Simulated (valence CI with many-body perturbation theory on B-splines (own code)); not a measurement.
**E1 line list for Fl XXXIII**

Calculated by configuration interaction combined with many-body perturbation theory (CI+MBPT): four valence electrons over a frozen Dirac-Fock core [Xe] 4f14 5d10, radial functions for each j: 8 s, 8 p, 9 d, 9 f, 6 g, 3 h, 2 i, with the one-electron correlation potential Σ1 (screened to all orders), the two-electron term Σ2, the three-electron term Σ3, Breit, model QED; selected single and double excitations, second order for the rest (own B-spline code, finite nucleus).

No measured spectrum was set against this ion. As an estimate, large intervals hold to a few tenths of a per cent, small ones and those within an open d or f shell to about a per cent. Core correlation moves these levels by up to 15000 cm⁻¹, and in measured spectra 5 to 20 % of such shifts remained as error; rates that hang on mixing are uncertain with them. The start configuration was taken from a lighter ion of the sequence.

Lines 51 to 100 of 141 in falling wavelength, among levels below 26.260 eV, chosen from the strongest by gf and those to the six lowest levels. Wavelengths and rates use the calculated energies. Electric multipoles are in the length gauge, E1 and E2 with the static RPA response of the core. Weak lines are less certain than strong ones. Lines between different terms over intervals too small for the method are left out, as are lines whose strength nearly cancels. Where a level lies close to another of its J and parity, the split of strength between their lines is uncertain. The highest levels of a list are the least certain.

Levels are named by their leading jj configuration (3d3/2^4 stands for four electrons in 3d with j = 3/2), which in mixed levels can hold well under half, so a name can repeat and another be missing. Letters in brackets count levels of one name in rising energy.

```csv
λ vac (Å),Upper,Lower,A (s⁻¹),S (a.u.) with core polarisation,S without
1990,(5f5/2^2 5f7/2 6s) J=7,(5f5/2^2 5f7/2^2) J=8 [a],5.01e+02,2.92e-05,4.39e-05
1988,(5f5/2^2 5f7/2^2) J=3 [c],(5f5/2^3 6s) J=2 [b],2.75e+03,7.47e-05,1.11e-04
1974,(5f5/2^3 6s) J=2 [a],(5f5/2^3 5f7/2) J=3 [b],1.29e+03,2.44e-05,3.45e-05
1967,(5f5/2^2 5f7/2^2) J=3 [d],(5f5/2^3 6s) J=2 [b],1.45e+03,3.81e-05,5.71e-05
1963,(5f5/2^2 5f7/2 6s) J=4,(5f5/2^3 5f7/2) J=5 [c],2.88e+03,9.68e-05,1.40e-04
1885,(5f5/2^3 6s) J=2 [a],(5f5/2^3 5f7/2) J=2 [a],8.52e+02,1.41e-05,2.11e-05
1872,(5f5/2^2 5f7/2^2) J=4 [a],(5f5/2^3 6s) J=4,1.01e+03,2.95e-05,4.45e-05
1855,(5f5/2^3 6s) J=2 [a],(5f5/2^3 5f7/2) J=3 [a],4.09e+02,6.44e-06,9.70e-06
1846,(5f5/2^3 6s) J=5,(5f5/2^3 5f7/2) J=5 [a],3.39e+02,1.16e-05,1.73e-05
1839,(5f5/2^2 5f7/2 6s) J=2,(5f5/2^3 5f7/2) J=3 [c],3.47e+02,5.32e-06,8.41e-06
1807,(5f5/2^2 5f7/2^2) J=4 [b],(5f5/2^3 6s) J=5,4.38e+02,1.15e-05,1.74e-05
1800,(5f5/2^2 5f7/2 6s) J=3,(5f5/2^3 5f7/2) J=2 [c],5.70e+03,1.15e-04,1.66e-04
1796,(5f5/2^3 6s) J=1,(5f5/2^3 5f7/2) J=1 [a],5.31e+02,4.56e-06,6.67e-06
1794,(5f5/2^2 5f7/2^2) J=5 [a],(5f5/2^3 6s) J=4,2.10e+02,6.57e-06,9.83e-06
1785,(5f5/2^2 5f7/2 6s) J=7,(5f5/2^2 5f7/2^2) J=7 [a],1.40e+02,5.88e-06,8.92e-06
1747,(5f5/2^2 5f7/2 6s) J=5 [b],(5f5/2^3 5f7/2) J=5 [c],3.30e+03,9.57e-05,1.43e-04
1689,(5f5/2^2 5f7/2^2) J=5 [b],(5f5/2^3 6s) J=5,2.53e+03,6.62e-05,9.94e-05
1664,(5f5/2^2 5f7/2^2) J=2 [d],(5f5/2^3 6s) J=2 [a],3.19e+03,3.62e-05,5.42e-05
1644,(5f5/2^2 5f7/2^2) J=6 [b],(5f5/2^3 6s) J=5,3.17e+02,9.04e-06,1.38e-05
1638,(5f5/2^3 6s) J=2 [a],(5f5/2^3 5f7/2) J=1 [a],1.41e+03,1.53e-05,2.31e-05
1613,(5f5/2^2 5f7/2 6s) J=4,(5f5/2^3 5f7/2) J=4 [c],1.73e+03,3.22e-05,4.72e-05
1605,(5f5/2^2 5f7/2^2) J=3 [c],(5f5/2^3 6s) J=2 [a],1.10e+03,1.57e-05,2.40e-05
1561,(5f5/2^2 5f7/2^2) J=4 [c],(5f5/2^3 6s) J=5,6.63e+02,1.12e-05,1.75e-05
1550,(5f5/2^2 5f7/2 6s) J=5 [b],(5f5/2^3 5f7/2) J=6 [b],1.66e+03,3.37e-05,5.17e-05
1537,(5f5/2^3 6s) J=2 [b],(5f5/2^3 5f7/2) J=2 [a],1.28e+03,1.14e-05,1.72e-05
1527,(5f5/2^2 5f7/2^2) J=2 [d],(5f5/2^3 6s) J=1,5.17e+02,4.54e-06,6.89e-06
1517,(5f5/2^3 6s) J=2 [b],(5f5/2^3 5f7/2) J=3 [a],9.83e+02,8.47e-06,1.17e-05
1498,(5f5/2^2 5f7/2 6s) J=5 [a],(5f5/2^3 5f7/2) J=4 [b],3.67e+02,6.70e-06,1.01e-05
1487,(5f5/2^2 5f7/2 6s) J=3,(5f5/2^3 5f7/2) J=4 [c],2.21e+03,2.51e-05,3.53e-05
1464,(5f5/2^2 5f7/2 6s) J=5 [b],(5f5/2^3 5f7/2) J=4 [c],8.60e+03,1.47e-04,2.16e-04
1462,(5f5/2^2 5f7/2^2) J=4 [b],(5f5/2^3 6s) J=4,5.74e+02,7.97e-06,1.20e-05
1455,(5f5/2^2 5f7/2^2) J=6 [c],(5f5/2^3 6s) J=5,7.30e+02,1.44e-05,2.21e-05
1445,(5f5/2^2 5f7/2 6s) J=7,(5f5/2^3 5f7/2) J=6 [b],2.61e+03,5.83e-05,8.61e-05
1445,(5f5/2^3 6s) J=1,(5f5/2^4) J=0,1.14e+03,5.11e-06,6.65e-06
1371,(5f5/2^2 5f7/2^2) J=0 [b],(5f5/2^3 6s) J=1,3.71e+03,4.72e-06,6.82e-06
1370,(5f5/2^3 6s) J=3,(5f5/2^3 5f7/2) J=2 [a],7.85e+02,6.97e-06,9.44e-06
1369,(5f5/2^3 6s) J=2 [b],(5f5/2^3 5f7/2) J=1 [a],5.38e+03,3.40e-05,4.81e-05
1354,(5f5/2^3 6s) J=3,(5f5/2^3 5f7/2) J=3 [a],1.68e+03,1.44e-05,2.21e-05
1328,(5f5/2^2 5f7/2 6s) J=2,(5f5/2^3 5f7/2) J=1 [b],8.96e+03,5.18e-05,7.50e-05
1326,(5f5/2^2 5f7/2^2) J=4 [d],(5f5/2^3 6s) J=5,6.57e+03,6.81e-05,1.02e-04
1309,(5f5/2^2 5f7/2 6s) J=6,(5f5/2^3 5f7/2) J=5 [b],1.33e+03,1.92e-05,2.95e-05
1297,(5f5/2^2 5f7/2^2) J=4 [c],(5f5/2^3 6s) J=4,8.41e+02,8.16e-06,1.23e-05
1280,(5f5/2^2 5f7/2 6s) J=5 [a],(5f5/2^3 5f7/2) J=5 [b],1.63e+03,1.86e-05,2.76e-05
1269,(5f5/2^2 5f7/2^2) J=6 [d],(5f5/2^3 6s) J=5,1.90e+03,2.49e-05,3.70e-05
1261,(5f5/2^2 5f7/2^2) J=5 [c],(5f5/2^3 6s) J=5,6.68e+03,7.27e-05,1.08e-04
1256,(5f5/2^2 5f7/2 6s) J=4,(5f5/2^3 5f7/2) J=4 [b],3.62e+02,3.19e-06,4.59e-06
1180,(5f5/2^3 6s) J=3,(5f5/2^3 5f7/2) J=4 [a],3.24e+02,1.84e-06,2.21e-06
1178,(5f5/2^2 5f7/2 6s) J=3,(5f5/2^3 5f7/2) J=4 [b],7.64e+03,4.32e-05,6.31e-05
1169,(5f5/2^2 5f7/2^2) J=4 [e],(5f5/2^3 6s) J=5,1.48e+04,1.05e-04,1.57e-04
1164,(5f5/2^2 5f7/2 6s) J=5 [b],(5f5/2^3 5f7/2) J=4 [b],5.40e+03,4.62e-05,6.97e-05
```

Run time: the calculation behind this took 7.2 min of wall time on one thread of Arm Neoverse V1. The host was shared with other jobs.
